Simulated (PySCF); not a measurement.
Isomers of CH8N2Si. Gas-phase values, no solvent. One relaxed conformer stands for each flexible species; it need not be the lowest. Strings in code marks are SMILES.

The T1 excitation (TDA) from two functionals at the same geometries (B3LYP-D3(BJ)/def2-TZVP), both in PySCF: PBE-D3(BJ)/def2-TZVP and B3LYP-D3(BJ)/def2-TZVP. B3LYP has the VWN-RPA correlation part, as in Gaussian. Excitations are Tamm–Dancoff values on a coarser integration grid. The basis has no diffuse functions, so Rydberg states are missing or too high.

| species | PBE-D3(BJ)/def2-TZVP (eV) | B3LYP-D3(BJ)/def2-TZVP (eV) |
|---|---|---|
| `CN[SiH2]N` | 5.23 | 5.80 |
| `NC(N)[SiH3]` | 5.04 | 5.59 |
| `N[SiH2]CN` | 4.60 | 5.29 |
| `N([SiH3])CN` | 4.86 | 5.39 |

Over these rows, drawn at random from the members with no instability flagged (it was tested for open shells, ions and some series alone), PBE minus B3LYP-D3(BJ): mean -0.59 eV, from -0.69 eV to -0.54 eV.
